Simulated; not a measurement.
Species: Mn IV. Configuration: [Ar] 3d4 (the NIST ground configuration).

Calculated with a radial shooting solver on a logarithmic mesh with Libxc functionals: scalar-relativistic Kohn-Sham, exchange-only r2SCAN, spin-unpolarised, spherical densities, finite nucleus; meta-GGA in the generalised Kohn-Sham scheme; Fermi nuclear charge, rms radius 3.7057 fm.

Energy parts (eV):
part                  energy
total             -31440.335
kinetic            31814.431
electron-nucleus  -74308.082
Hartree            12417.907
exchange           -1364.591

Orbitals (lengths in bohr, moments of r in powers of bohr; r(max) is where P^2 peaks; r(90%) holds 90 % of the orbital's charge):
\begin{tabular}{lrrrrrr}
orbital & occ. & eigenvalue (eV) & r(max) & <r> & r(90%) & <r^2> \\ \hline
1s & 2 & -6489.848 & 0.03988 & 0.06091 & 0.109 & 0.004991 \\
2s & 2 & -789.3893 & 0.2322 & 0.2787 & 0.432 & 0.09178 \\
2p & 6 & -672.5459 & 0.1885 & 0.2469 & 0.404 & 0.07497 \\
3s & 2 & -124.2104 & 0.7337 & 0.8441 & 1.26 & 0.8196 \\
3p & 6 & -91.0725 & 0.7493 & 0.8897 & 1.36 & 0.9274 \\
3d & 4 & -39.6872 & 0.7457 & 1.047 & 1.75 & 1.374 \\
\end{tabular}

The highest occupied level is 3d at -39.687 eV. For comparison, the ionisation energy in NIST's Atomic Spectra Database is 51.2 eV (semi-empirical). In exact Kohn-Sham theory the highest level is minus the ionisation energy, but local and semilocal functionals leave it too shallow, through self-interaction and a potential that decays too fast; potentials with the right tail come closer. The electron density at the nucleus is 1.325e+04 e/bohr^3 (large components only). The density falls to 0.001 e/bohr^3 at r = 2.77 bohr. Summed over all electrons, <r^2> = 13.34 bohr^2, which gives a Langevin (diamagnetic) susceptibility term of -10.6 x 10^-6 cm^3/mol.

Run on one thread of a shared host, so times are rough (Arm Neoverse V2): 0.06 s of CPU time, 0.06 s wall, 13 iterations on 2189 mesh points.

Beside tabulated values, note that spin-unpolarised runs miss the spin-polarisation part of the exchange energy of open shells.
